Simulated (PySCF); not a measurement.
Dipole moment and polarisability of Cu(AsH3)(SMe)

Cu(AsH3)(SMe), CH6AsCuS (singlet state).
Geometry (PBE0-D3(BJ)/def2-SVP, Å), atoms numbered from 1 in this order:
```
atom  x, y, z in Å
Cu1    0.2991   -0.7350    0.1228
As2    0.3328   -0.8066    2.4157
H3     1.0598    0.2611    3.2023
H4     0.9336   -1.9985    3.1240
H5    -0.9598   -0.7579    3.1997
S6     0.3085   -0.7417   -2.0270
C7    -0.3570    0.9137   -2.4252
H8    -1.3803    1.0569   -2.0463
H9    -0.3907    1.0060   -3.5213
H10    0.2787    1.7253   -2.0403
```

Level: B3LYP/def2-SVPD (PySCF), static field, nuclei fixed, core orbitals frozen in the response. The polarisability tensor in these axes (au):

```
x    78.36  -2.59   3.81
y    -2.59  83.78  -9.67
z     3.81  -9.67 139.31
```

Problem. Diagonalise the tensor; give its mean and Δα, where Δα² is half the sum of the squared differences of the eigenvalues.

Solution. Principal values 77.32, 82.90 and 141.22 au; mean 100.48 au = 14.89 Å³ = 16.57 × 10⁻⁴⁰ C²·m²/J; Δα = 61.30 au (61 % of the mean).

Problem. What is the dipole moment, and where does it point?

Solution. (-0.33, 0.81, 6.71) D, 6.77 D in size, pointing from the negative to the positive side. Measured along this direction, the outermost atoms are H9 at the negative end and H3 and H5 at the positive end.

Problem. How large is μ²/3kT at 298 K beside α?

Solution. In Gaussian units μ²/3kT = 370.89 Å³ against 14.89 Å³, a ratio of 24.91; the Debye molar polarisation (4π/3)N_A(α + μ²/3kT) is 973.1 cm³/mol, leaving out the vibrational part.

Problem. Directions of the eigenvectors, and the extent of the frame along each?

Solution. Largest value along (0.07, -0.17, 0.98), where the nuclei span 7.13 Å; middle along (-0.37, 0.91, 0.18), 2.70 Å; least along (0.93, 0.37, 0.00), 2.25 Å. The response follows the extents in order.

Problem. Find the Langevin capture rate constant for NH4+ (18.034 u) meeting this molecule (187.870 u), k = 2.342 × 10⁻⁹ cm³/s × √(α in Å³ / reduced mass in u).

Solution. The reduced mass is 16.45 u, so k = 2.23 × 10⁻⁹ cm³/s. The formula leaves out the permanent dipole, which adds to the capture rate.

Problem. Refractivity n − 1 of an ideal gas of it at 298.15 K and 1 atm, from the electronic α?

Solution. N = p/kT = 2.4615 × 10¹⁹ cm⁻³, so n − 1 = 2π × N × 14.89 × 10⁻²⁴ cm³ = 2303 × 10⁻⁶ at long wavelengths.

Problem. In TDDFT the mean static polarisability is Σ f/ω² over all singlet excitations (ω in hartree). How much of it do the 15 lowest give? Their energies (eV) and oscillator strengths: 3.03, 0.0001; 3.36, 0.0060; 3.45, 0.0561; 3.97, 0.0131; 4.11, 0.0106; 4.38, 0.1177; 4.73, 0.0032; 5.04, 0.0303; 5.16, 0.0027; 5.18, 0.0006; 5.19, 0.0005; 5.28, 0.0731; 5.35, 0.0060; 5.41, 0.0091; 5.41, 0.0160.

Solution. They add up to 13.35 au, 13.3 % of the 100.48 au; the largest single term is 4.55 au, from the state at 4.38 eV. Terms in order: 0.01, 0.39, 3.50, 0.62, 0.47, 4.55, 0.11, 0.88, 0.07, 0.02, 0.01, 1.94, 0.15, 0.23, 0.40 au. Higher excitations give the rest. The strengths listed sum to 0.345.

Geometry: PBE0-D3(BJ)/def2-SVP; no solvent, vibrations or thermal averaging. The calculation is non-relativistic, for arsenic too.

Time and hardware: the TDDFT B3LYP/def2-SVPD run behind this (10 atoms in its input) took 33 s of wall time on one thread of Arm Neoverse V1, with a peak memory of 0.76 GiB. The host was shared with other jobs.
